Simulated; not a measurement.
Ni4+, configuration [Ar] 3d6 (the NIST ground configuration). Method: non-relativistic Kohn-Sham, r2SCAN, spin-unpolarised, spherical densities, point nucleus; meta-GGA in the generalised Kohn-Sham scheme; computed with a radial shooting solver on a logarithmic mesh with Libxc functionals.

Local quantities along the radius. ELF = 1/(1 + alpha^2) is the electron localisation function; alpha = (tau - tau_W)/tau_unif compares the Pauli kinetic energy density with that of the uniform gas; r v_xc is r times the local exchange-correlation potential (hartree bohr, multiplicative part alone); s = |grad rho|/(2 (3 pi^2)^(1/3) rho^(4/3)) is the reduced gradient.

r (bohr),ELF,alpha,r v_xc,s
0.001787,1.000,0.01504,-0.08118,0.3798
0.002272,1.000,0.01560,-0.09413,0.3832
0.002865,1.000,0.01631,-0.1097,0.3874
0.003642,1.000,0.01729,-0.1295,0.3930
0.004593,1.000,0.01858,-0.1530,0.3999
0.005839,1.000,0.02041,-0.1825,0.4091
0.007364,0.999,0.02291,-0.2167,0.4206
0.009362,0.999,0.02667,-0.2586,0.4360
0.01181,0.999,0.03213,-0.3057,0.4555
0.01501,0.998,0.04102,-0.3609,0.4818
0.01893,0.997,0.05534,-0.4198,0.5153
0.02406,0.993,0.08179,-0.4850,0.5608
0.03035,0.983,0.1311,-0.5514,0.6175
0.03858,0.946,0.2381,-0.6238,0.6881
0.04865,0.822,0.4650,-0.6718,0.7539
0.06185,0.531,0.9400,-0.5713,0.7656
0.07799,0.307,1.504,-0.5771,0.6334
0.09915,0.319,1.462,-0.6899,0.3957
0.125,0.541,0.9206,-0.8626,0.2913
0.159,0.760,0.5626,-0.9918,0.3533
0.2005,0.816,0.4750,-1.045,0.4982
0.2548,0.681,0.6837,-1.026,0.6889
0.324,0.280,1.603,-0.7677,0.7373
0.4086,0.204,1.977,-0.7849,0.3706
0.5194,0.541,0.9214,-1.168,0.2173
0.655,0.763,0.5580,-1.278,0.3656
0.8327,0.768,0.5494,-1.270,0.5944
1.05,0.627,0.7718,-1.117,0.9126
1.335,0.317,1.468,-0.6887,1.461
1.684,0.080,3.395,-0.4581,2.443
2.14,0.011,9.435,-0.3340,4.612
2.699,0.001,30.79,-0.1891,10.02

On this mesh the ELF has minima near r = 0.088, 0.36 bohr, which separate the shells, and maxima near 0.20 (0.82), 0.74 (0.78).

Time and hardware: the run behind this took 0.05 s of wall time on one thread of Arm Neoverse V2. The host was shared, so the time is rough.
